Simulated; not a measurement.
Reactions of C2H10Si2 (`[SiH3]CC[SiH3]`).

Gas-phase electronic energies from the program, PBE0-D4/def2-TZVP geometries. CCSD(T)/CBS is the MP2 limit (def2-TZVPP, def2-QZVPP) plus CCSD(T) − MP2 in def2-TZVPP, frozen cores. This one scheme is used for every species. DFT in def2-TZVPP. For Ge outer-core shells are correlated without core-valence functions, which leaves a few kJ/mol of doubt a bond. Scalar relativity is left out up to krypton. Each species was taken in one conformer, which may not be the lowest. Close contacts that the SMILES don't draw, and that count in the energies: H···Al 2.00 Å in `C[SiH]([AlH2])N[SiH3]`.

```
                                                                    reaction  r2SCAN-D4 (kJ/mol)  B2PLYP (kJ/mol)  ωB97X-V (kJ/mol)  CCSD(T)/CBS(def2) (kJ/mol)
        `[SiH3]CC[SiH3]` + `[AlH2][Cl]` → `[SiH3][CH2][AlH][Cl]` + `C[SiH3]`                 -85              -80               -76                         -78
        `[SiH3]CC[SiH3]` + `[OH][Ge][Cl]` → `[SiH3][O][Ge][Cl]` + `CC[SiH3]`                -101             -108              -103                        -105
            `[SiH3]CC[SiH3]` + `[OH][AlH2]` → `[AlH2][O]C[SiH3]` + `C[SiH3]`                  51               50                51                          59
                               `[SiH3]CC[SiH3]` + `SS` → `[SiH3]CCSS` + SiH₄                  19               22                19                          20
`[SiH3]CC[SiH3]` + `C[SiH2][AlH][OH]` → `C[SiH2][AlH][O][SiH3]` + `CC[SiH3]`                -115             -121              -116                        -116
 `[SiH3]CC[SiH3]` + `C[SiH](N)[AlH2]` → `C[SiH]([AlH2])N[SiH3]` + `CC[SiH3]`                 -87              -80               -82                         -83
```

Largest T1 diagnostic: 0.014, for `[OH][Ge][Cl]`.

Wall-clock times of runs on species here (4 to 15 atoms): PBE0-D4/def2-TZVPP single point (16 runs), 0.45 to 8.5 s each on 2 to 4 threads, plus one NVIDIA H100 GPU for one of the runs; CCSD(T)/def2-TZVPP single point (16 runs), 0.85 s to 9.1 min each on 2 to 4 threads, plus one NVIDIA H100 GPU for one of the runs. They ran on various AMD EPYC, Arm Neoverse and Intel Xeon processors (where recorded). Some hosts and some GPUs were shared with other jobs. The program was a development build.
